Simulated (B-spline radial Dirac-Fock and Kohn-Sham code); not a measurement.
How the binding energies of Am⁴⁰⁺ add up

System: americium as Am⁴⁰⁺, configuration [Kr] 4d10 4f9; nuclear rms radius 5.9048 fm (A = 243).

Input of the calculation (task.json; shells as n, l, electrons):

```json
{"items": [{
  "Z": 95,
  "q": 40,
  "cfg": [[1, 0, 2], [2, 0, 2], [2, 1, 6], [3, 0, 2], [3, 1, 6], [3, 2, 10], [4, 0, 2], [4, 1, 6], [4, 2, 10], [4, 3, 9]],
  "A": 243,
  "rrms": 5.9048,
  "do": ["binding"]
}]}
```

Run with: `python xray_run.py task.json out`

Calculated with a radial finite-basis atomic code, using Dirac-Fock ΔSCF + Breit + QED. Correlation and solid-state effects are left out. Energies are counted from the vacuum level.

All terms are in eV, carry their sign (relaxation lowers the binding energy) and add up to the binding energy; ⟨r⟩ is the mean radius of the orbital in the initial state.

```tsv
subshell	−ε (Koopmans)	relaxation	Gaunt	retardation	QED	binding energy	⟨r⟩ (bohr)
1s	127451.9	-84.07	-594.35	57.58	-287.59	126543.5	0.013
2s	25528.1	-41.90	-74.38	5.90	-48.68	25369.0	0.054
2p1/2	24675.1	-47.76	-124.69	11.67	-4.65	24509.7	0.043
2p3/2	20172.8	-41.26	-78.07	18.87	-6.59	20065.8	0.054
3s	7704.1	-16.76	-15.76	1.31	-11.56	7661.3	0.140
3p1/2	7317.5	-18.21	-25.83	2.01	-1.50	7274.0	0.131
3p3/2	6253.3	-15.23	-15.94	3.99	-1.86	6224.3	0.150
3d3/2	5652.3	-18.42	-11.95	1.22	0.71	5623.9	0.129
3d5/2	5441.6	-17.42	-8.66	1.32	0.19	5417.0	0.134
4s	3052.1	-3.41	-4.54	0.44	-3.34	?	0.296
4p1/2	2874.4	-3.61	-7.18	0.60	-0.41	2863.8	0.293
4p3/2	2568.3	-2.73	-4.31	1.16	-0.54	2561.9	0.324
4d3/2	2286.4	-3.07	-2.92	0.33	0.18	2280.9	0.316
4d5/2	2228.3	-2.78	-2.05	0.37	0.04	2223.9	0.325
4f	1869.8	-3.43	-0.60	0.08	0.14	1866.0	0.305
```

Problem. Which binding energy belongs in the row of 4s?

Solution. 3041.2 eV, the sum of the terms in that row (to rounding).

For the deepest level, K (1s), the Breit terms make up -0.424 % of the binding energy, QED -0.227 % and orbital relaxation -0.066 %.

Going to the tabulated ground configuration of the next ion removes an electron from N6,7 (4f), computed at 1866.0 eV. NIST lists 1820 ± 90 eV as the ionisation energy of this species (theoretical), -46.02 eV from the computed value, within the stated uncertainty.
